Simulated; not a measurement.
Consider the ligand exchange at the Al–C bond: `[AlH2][CH2][InH2]` + `C[NH][AlH2]` → `C[N]([AlH2])[AlH2]` + `[CH3][InH2]`.

Calculated with an electronic-structure code (gas phase, PBE0-D4/def2-TZVP geometries, no zero-point term in ΔE). CBS: MP2 limit from def2 TZ/QZ plus the TZ coupled-cluster correction, frozen cores. DFT in def2-TZVPP. B3LYP here is the variant with VWN-RPA as its local correlation; programs differ in this. def2 core potentials past Kr. For In outer-core shells are correlated without core-valence functions, which leaves a few kJ/mol of doubt a bond.

```tsv
level	ΔE (kJ/mol)	difference from CCSD(T)/CBS
LDA (SPW92)	-57.1	2.6
BHLYP-D4	-64.6	-4.9
B2PLYP	-62.8	-3.1
PBE	-54.9	4.8
revPBE	-53.0	6.7
BLYP	-59.0	0.7
r2SCAN	-60.3	-0.6
B3LYP	-60.1	-0.4
r2SCAN0	-60.4	-0.7
CAM-B3LYP	-62.4	-2.7
HF/def2-SVP	-63.2	-3.5
HF/def2-TZVPP	-62.5	-2.8
MP2/def2-TZVPP	-64.4	-4.7
CCSD/def2-TZVPP	-62.8	-3.1
HF/CBS(def2)	-63.0	-3.3
CCSD/CBS(def2)	-59.3	0.4
CCSD(T)/CBS	-59.7	0
```

Largest T1 diagnostic among the species: 0.013.

The D4 term adds −3.6 kJ/mol with B3LYP and −1.9 kJ/mol with PBE0; it sums over pairs of atoms, weighted by their polarisabilities, and B3LYP, whose exchange is more repulsive, gets the larger term. Leaving LDA and LC-ωPBE aside and taking each functional with its dispersion term where it has one, the values, not all of them listed here, spread over 7.5 kJ/mol, from BHLYP-D4 to PBE-D4.

CCSD(T)/CBS has its own doubt, a few kJ/mol and more with outer-core shells, so smaller differences from it don't rank the levels.

Wall-clock times of runs on species here (7 to 11 atoms): CCSD(T)/def2-SVP single point (4 runs), 1.5 to 3.9 s each; PBE0-D4/def2-TZVPP single point (4 runs), 2.5 to 4.8 s each; PBE0-D4/def2-TZVP relaxation (4 runs), 17 to 50 s each; PBE0-D4/def2-TZVP vibrational analysis (4 runs), 86 s to 3.5 min each. They ran on 2 threads of AMD EPYC 7R13 or Arm Neoverse V1 (where recorded). Some hosts were shared, so the times are rough. The program was a development build.
